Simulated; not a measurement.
Compare A (`C#CCC[SiH3]`) with its isomer B (`C#C[SiH2]CC`).

Program: an electronic-structure code. Geometries: PBE0-D4/def2-TZVP. ΔE: electronic, gas phase. CCSD(T)/CBS is the MP2 limit (def2-TZVPP, def2-QZVPP) plus CCSD(T) − MP2 in def2-TZVPP, frozen cores. DFT in def2-TZVPP. B3LYP here is the variant with VWN-RPA as its local correlation; programs differ in this. One conformer a species, not always the lowest.

**Question.** Which isomer does CCSD(T)/CBS put lower? Give the gap. (Estimate.)

**Answer.** Computed: B, by 61.7 kJ/mol.

**Question.** Give E(B) − E(A) in kJ/mol with PBE0-D4, ωB97M-V, B3LYP-D4, MP2/def2-TZVPP, CCSD(T)/def2-TZVPP, CCSD/def2-TZVPP, HF/def2-TZVPP. (Estimate.)

**Answer.** Computed: PBE0-D4 -55.2, ωB97M-V -59.3, B3LYP-D4 -58.7, MP2/def2-TZVPP -62.4, CCSD(T)/def2-TZVPP -60.6, CCSD/def2-TZVPP -59.9, HF/def2-TZVPP -58.0. None reverses the order clearly.

Largest T1 diagnostic: 0.011.

Wall-clock times of runs on species here (13 atoms): PBE0-D4/def2-TZVPP single point (2 runs), 2.8 to 3.1 s each; CCSD(T)/def2-TZVPP single point (2 runs), 2.8 to 3.2 min each. They ran on 4 threads of Arm Neoverse V2. The hosts were shared, and the program was a development build.
